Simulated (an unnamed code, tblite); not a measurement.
Cost and result up the ladder for cis-[Fe(NCS)2(en)2]+ (C₆H₁₆FeN₆S₂⁺) (31 atoms). Total charge 1; sextet. Geometry: r2SCAN-D4/def2-SVP.

```xyz
31

Fe   -0.027   -0.589    0.169
N    -1.291   -1.910   -0.410
C    -2.031   -2.784   -0.783
S    -3.015   -3.924   -1.276
N     1.133   -1.507    1.390
C     1.802   -2.116    2.184
S     2.694   -2.909    3.227
N    -1.372    0.900   -0.944
C    -2.571    1.090   -0.101
C    -2.139    1.341    1.333
N    -1.302    0.215    1.780
H    -0.981    1.810   -1.200
H    -1.641    0.450   -1.822
H    -3.213    1.913   -0.459
H    -3.164    0.163   -0.154
H    -1.534    2.263    1.393
H    -3.022    1.495    1.977
H    -1.884   -0.600    2.000
H    -0.799    0.433    2.643
N     1.272   -0.871   -1.592
C     2.213    0.246   -1.787
C     2.657    0.754   -0.427
N     1.467    1.142    0.360
H     1.777   -1.725   -1.333
H     0.768   -1.099   -2.452
H     3.090   -0.040   -2.393
H     1.688    1.044   -2.339
H     3.169   -0.052    0.123
H     3.376    1.583   -0.542
H     1.162    2.080    0.086
H     1.718    1.203    1.349
```

The unnamed code on 2 threads of AMD EPYC 7R13 on a shared host and a share (18 GiB) of an NVIDIA H100 80GB HBM3; xTB runs through tblite. Times are rough, summed over both states, and most runs start from the orbitals of an earlier one. PBE0-D4/def2-TZVP serves as the yardstick here, not as an exact answer. Differences are given only for rows in sets of like size (and for xTB, whose basis is part of the method), since another set adds its own error. The other state is a doublet at its own geometry.

The xTB rows come from tblite. Correlated methods freeze 27 core orbitals; core or outer-core shells of Fe are correlated, in sets that lack core-valence functions. The rows differ in basis, and correlated rows in double-zeta sets carry the largest basis error. Single mean-field runs in def2-TZVP are fitted with def2-universal-jkfit. The name describes the sextet; other states may take another shape.

Run but left out: MP2/def2-SVP (doublet: ⟨S²⟩ 0.98, where a pure state has 0.75).

Correlated methods converge slowly with the basis, most of all in double-zeta sets.

xTB has no spin-polarisation term.

| level | functions | wall time | doublet − sextet (eV) | difference from PBE0-D4/def2-TZVP (eV) |
| --- | --- | --- | --- | --- |
| GFN2-xTB | 91 | – | -2.92 | -3.49 |
| GFN1-xTB | 107 | – | -2.39 | -2.96 |
| revPBE-D4/def2-TZVP | 587 | 26 s | -0.21 | -0.77 |
| RPA@PBE/def2-SVP | 315 | 28 s | 0.53 | – |
| PBE-D4/def2-TZVP | 587 | 30 s | -0.27 | -0.83 |
| BHLYP-D4/def2-TZVP | 587 | 31 s | 1.29 | 0.72 |
| r2SCAN-D4/def2-TZVP (with forces) | 587 | 32 s | 0.32 | -0.25 |
| PBE0-D4/def2-TZVP | 587 | 36 s | 0.57 | 0.00 |
| B97M-V/def2-TZVP (with forces) | 587 | 46 s | 0.17 | -0.40 |
